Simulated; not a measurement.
Values are calculated unless marked as measured or tabulated.
Ce3+, 55 electrons, occupied as [Kr] 4d10 4f1.25 5s2 5p5.75 (fractional occupations, a model configuration). Level of theory: scalar-relativistic Kohn-Sham, r2SCAN, spin-polarised, spherical densities, finite nucleus; open shells are filled with parallel spins first (spin-orbit coupling, left out, can overturn this in heavy ions); meta-GGA in the generalised Kohn-Sham scheme; Fermi nuclear charge, rms radius 4.8771 fm (a radial shooting solver on a logarithmic mesh with Libxc functionals).

Local quantities along the radius. ELF = 1/(1 + alpha^2) is the electron localisation function; alpha = (tau - tau_W)/tau_unif compares the Pauli kinetic energy density with that of the uniform gas (summed over spins); s = |grad rho|/(2 (3 pi^2)^(1/3) rho^(4/3)) is the reduced gradient. tau is taken from the large components.

| r (bohr) | ELF | alpha | s |
|---|---|---|---|
| 0.001312 | 0.999 | 0.02418 | 0.7140 |
| 0.001736 | 0.999 | 0.02515 | 0.6400 |
| 0.002297 | 0.999 | 0.02702 | 0.5877 |
| 0.003015 | 0.999 | 0.03007 | 0.5543 |
| 0.003989 | 0.999 | 0.03521 | 0.5357 |
| 0.005278 | 0.998 | 0.04377 | 0.5319 |
| 0.006984 | 0.997 | 0.05866 | 0.5432 |
| 0.009167 | 0.993 | 0.08526 | 0.5696 |
| 0.01213 | 0.981 | 0.1403 | 0.6141 |
| 0.01605 | 0.936 | 0.2625 | 0.6731 |
| 0.02123 | 0.770 | 0.5460 | 0.7225 |
| 0.0281 | 0.458 | 1.089 | 0.6814 |
| 0.03688 | 0.322 | 1.450 | 0.4790 |
| 0.04879 | 0.474 | 1.053 | 0.2941 |
| 0.06456 | 0.707 | 0.6434 | 0.3141 |
| 0.08542 | 0.723 | 0.6189 | 0.4393 |
| 0.1121 | 0.470 | 1.063 | 0.5022 |
| 0.1484 | 0.345 | 1.377 | 0.2977 |
| 0.1963 | 0.636 | 0.7559 | 0.2361 |
| 0.2597 | 0.752 | 0.5739 | 0.4504 |
| 0.3409 | 0.396 | 1.235 | 0.6804 |
| 0.4511 | 0.263 | 1.676 | 0.2470 |
| 0.5968 | 0.732 | 0.6057 | 0.2715 |
| 0.7897 | 0.659 | 0.7198 | 0.5768 |
| 1.036 | 0.297 | 1.540 | 0.6962 |
| 1.371 | 0.475 | 1.050 | 0.4902 |
| 1.815 | 0.773 | 0.5420 | 0.7683 |
| 2.401 | 0.637 | 0.7543 | 1.574 |
| 3.151 | 0.165 | 2.246 | 3.756 |
| 4.17 | 0.004 | 15.11 | 11.92 |
| 5.517 | 0.000 | 269.0 | 52.78 |

On this mesh the ELF has minima near r = 0.037, 0.13, 0.39, 1.2 bohr, which separate the shells, and maxima near 0.074 (0.75), 0.26 (0.75), 0.68 (0.75), 1.8 (0.77).

Timing: the run behind this took 0.25 s on one thread (processor not recorded).
